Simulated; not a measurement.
The structure below was handed to an optimiser as a first guess. SbTe3, start arrangement: rhombus, atoms in the order Sb-Te-Te-Te.

```xyz
4

Sb     0.0000     1.3982     0.0000
Te     2.4328     0.0000     0.0000
Te     0.0000    -1.3982     0.0000
Te    -2.4328     0.0000     0.0000
```
Charge 0, spin multiplicity 2.

Calculation: PBE0-D3(BJ)/def2-TZVP with def2 ECPs, unrestricted.

After 7 energy evaluations the energy has fallen by 116.2 kJ/mol and the atoms rearrange to a network that is planar, 4 bonds (1 Sb with 2 neighbours, 3 Te with 2 neighbours), SMILES [Sb]1[Te][Te][Te]1. Against the start: No longer counted as bonds: Sb1–Te3 (2.80 → 3.88 Å). The end point (C2v): not proven a minimum (small imaginary modes left: 12i cm⁻¹).

Final geometry:
```xyz
4

Sb     0.0000     1.9473     0.0000
Te     1.9505    -0.0089     0.0000
Te     0.0000    -1.9296     0.0000
Te    -1.9505    -0.0089     0.0000
```

At the end point <S²> = 0.75. Spin–orbit coupling is left out, which matters for heavy atoms. The multiplicity was held at 2; other spin states were not compared, and one may lie lower. Bonds are judged by distance (1.2 times the sum of covalent radii, 1.32 for bridging hydrogen, 1.5 where pieces are held stiffly; atoms across a flat four-ring of two O, N, S or halogen bridges, and doubly bridged s-block atoms, are not joined).
